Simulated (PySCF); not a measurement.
Lowest triplet excitation (TDA) (eV) of eight silicon and germanium compounds: TDDFT-PBE beside TDDFT-B3LYP, computed with PySCF for isolated molecules in the bases named; differences from unrounded values. The eight are the first of their class met in an unordered collection, after screening for sound electronic states; none was chosen by its value. Each molecule has one DFT geometry for both levels.

```json
[
 {"molecule": "CH₆F₂Si₃, SMILES C1[Si@H]([SiH2][Si@H]1F)F", "basis": "def2-SVPD", "TDDFT-B3LYP": "4.46", "TDDFT-PBE": "4.13", "difference": "-0.33"},
 {"molecule": "C₃H₈OSi, SMILES O[SiH]1CCC1", "basis": "def2-SVPD", "TDDFT-B3LYP": "6.29", "TDDFT-PBE": "5.77", "difference": "-0.52"},
 {"molecule": "C₂H₈FNSi₂, SMILES C=C[Si@@H](F)N[SiH3]", "basis": "def2-SVPD", "TDDFT-B3LYP": "4.20", "TDDFT-PBE": "(withheld)", "difference": "(withheld)"},
 {"molecule": "C3H6OSi, SMILES [SiH3][C@@H]1C=CO1", "basis": "def2-SVPD", "TDDFT-B3LYP": "4.01", "TDDFT-PBE": "4.05", "difference": "0.03"},
 {"molecule": "CH5ClGeO2, SMILES [OH][Ge]([CH3])([OH])[Cl]", "basis": "def2-SVPD", "TDDFT-B3LYP": "6.45", "TDDFT-PBE": "5.86", "difference": "-0.60"},
 {"molecule": "Si(H)2(OMe)(NH2) (CH₇NOSi), SMILES [SiH2](OC)N", "basis": "def2-SVPD", "TDDFT-B3LYP": "6.28", "TDDFT-PBE": "(withheld)", "difference": "(withheld)"},
 {"molecule": "FH6NOSi2, SMILES F[Si@]([SiH3])(O)N", "basis": "def2-SVPD", "TDDFT-B3LYP": "6.08", "TDDFT-PBE": "(withheld)", "difference": "(withheld)"},
 {"molecule": "CH5ClFNSi, SMILES NC[Si@H](F)Cl", "basis": "def2-SVPD", "TDDFT-B3LYP": "5.32", "TDDFT-PBE": "4.80", "difference": "-0.52"}
]
```

**Question.** Fill in the missing entries. (The exact figures need the calculation; the answer reports its results.)

**Answer.** 
- Si(H)2(OMe)(NH2) (CH₇NOSi), SMILES [SiH2](OC)N, TDDFT-PBE: 5.93
- Si(H)2(OMe)(NH2) (CH₇NOSi), SMILES [SiH2](OC)N, difference: -0.35
- FH6NOSi2, SMILES F[Si@]([SiH3])(O)N, TDDFT-PBE: 5.59
- FH6NOSi2, SMILES F[Si@]([SiH3])(O)N, difference: -0.49
- C₂H₈FNSi₂, SMILES C=C[Si@@H](F)N[SiH3], TDDFT-PBE: 4.25
- C₂H₈FNSi₂, SMILES C=C[Si@@H](F)N[SiH3], difference: 0.05

TDDFT-PBE lies below TDDFT-B3LYP in 6 and above it in 2 of the eight; the mean signed difference is -0.34 and the largest -0.60 eV.
